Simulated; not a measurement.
Spin states of [BaCl]+ ([Cl][Ba+]). Each multiplicity (1, 3) was relaxed separately, from its own r2SCANh/def2-TZVP with def2 ECPs geometry; that of the singlet:

```xyz
2

Ba    -0.7592    -0.7612    -0.7195
Cl     0.7592     0.7612     0.7195
```

Charge 1. Energies are electronic, without zero-point terms. Only these multiplicities were tried. The multiplicity alone is fixed; the spatial state is the one that the search reached.

Give the order of the spin states from frozen-core CCSD(T)/def2-TZVP with def2 ECPs (restricted for the singlet, unrestricted otherwise).

Singlet < triplet. The singlet lies lowest; the triplet follows 102.1 kcal/mol above it.

```csv
state,ΔE (kcal/mol),<S²> of the reference,point group,bonding,Hessian
singlet,0.0,0.00,C∞v,same bonds,minimum
triplet,102.1,2.01,C∞v,same bonds,minimum
```

- singlet: Distances (Å): Ba1–Cl2 2.603.
- triplet: Bond lengths (Å): Ba1–Cl2 3.517.

Frozen orbitals beyond the core potentials: 5. Spin–orbit coupling is left out, which matters for heavy atoms.
